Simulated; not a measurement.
U XIII, 80 electrons, occupied as [Hg]. Method: scalar-relativistic Kohn-Sham, PBEsol, spin-polarised, spherical densities, finite nucleus; Fermi nuclear charge, rms radius 5.8571 fm; computed with a radial shooting solver on a logarithmic mesh with Libxc functionals.

Radial electron density D(r) = 4 pi r^2 rho(r):

```
   r/bohr * D(r) (the largest magnitude, 178, reaches the edge; | marks zero)
 0.002254 |                 *
 0.002982 |                       *
 0.003946 |                             *
 0.005221 |                                   *
 0.006963 |                                       *
 0.009213 |                                        *
  0.01219 |                                      *
  0.01626 |                                   *
  0.02151 |                                     *
  0.02846 |                                             *
  0.03796 |                                                      *
  0.05023 |                                                     *
  0.06646 |                                             *
  0.08794 |                                              *
   0.1173 |                                                     *
   0.1552 |                                           *
   0.2053 |                                *
   0.2739 |                                     *
   0.3624 |                               *
   0.4794 |                *
   0.6395 |           *
   0.8461 |        *
    1.119 |   *
    1.481 |*
    1.976 *
    2.614 *
    3.459 *
```

D(r) has 4 maxima, at r = 0.00857, 0.0425, 0.118, 0.292 bohr, and minima at 0.0173, 0.0749, 0.209 bohr, inside which lie 1.85, 10.87, 30.07 electrons.

The calculation behind this needed 0.31 s (wall time) on one thread (processor not recorded).
